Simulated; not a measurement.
The numbers below are computed, except where a source is named.
Valence configurations of the lawrencium ion Lr3+ (all share [Rn]). Level of theory: Dirac Kohn-Sham, PBE, spin-unpolarised, spherical densities, finite nucleus; open shells fill j = l - 1/2 first; Fermi nuclear charge, rms radius 5.95 fm (estimated from 0.836 A^(1/3) + 0.57 fm) (a radial shooting solver on a logarithmic mesh with Libxc functionals). Energies are relative to 5f14; eigenvalues in eV.

| valence | E (eV) | e(5f5/2) | e(5f7/2) | e(6d3/2) | e(7p1/2) | e(7s1/2) |
|---|---|---|---|---|---|---|
| 5f14 | 0.000 | -38.681 | -36.012 | - | - | - |
| 5f13.5 6d0.5 | 6.207 | -41.211 | -38.488 | -25.269 | - | - |
| 5f13.5 7p0.5 | 8.785 | -42.814 | -40.086 | - | -21.030 | - |
| 5f13 7s1 | 13.029 | -46.008 | -43.223 | - | - | -27.581 |
| 5f13 7p1 | 19.083 | -47.028 | -44.241 | - | -22.095 | - |
| 5f12.5 6d1.5 | 21.088 | -46.354 | -43.522 | -26.953 | - | - |
| 5f12.5 6d0.5 7p1 | 27.439 | -49.643 | -46.802 | -29.234 | -22.439 | - |
| 5f12.5 7p1.5 | 30.944 | -51.308 | -48.461 | - | -23.148 | - |
| 5f12 7s2 | 31.405 | -53.680 | -50.778 | - | - | -29.608 |
| 5f11 7s2 7p1 | 62.401 | -62.583 | -59.560 | - | -25.140 | -32.076 |

NIST lists [Rn] 5f14 as the ground configuration; this level of theory agrees among the configurations tried. The energies are those of spherical spin-averaged densities, not of single terms.

Time and hardware: 10 timed runs behind this needed 0.26 to 0.29 s of wall time each (median 0.28 s), on one thread (processor not recorded).
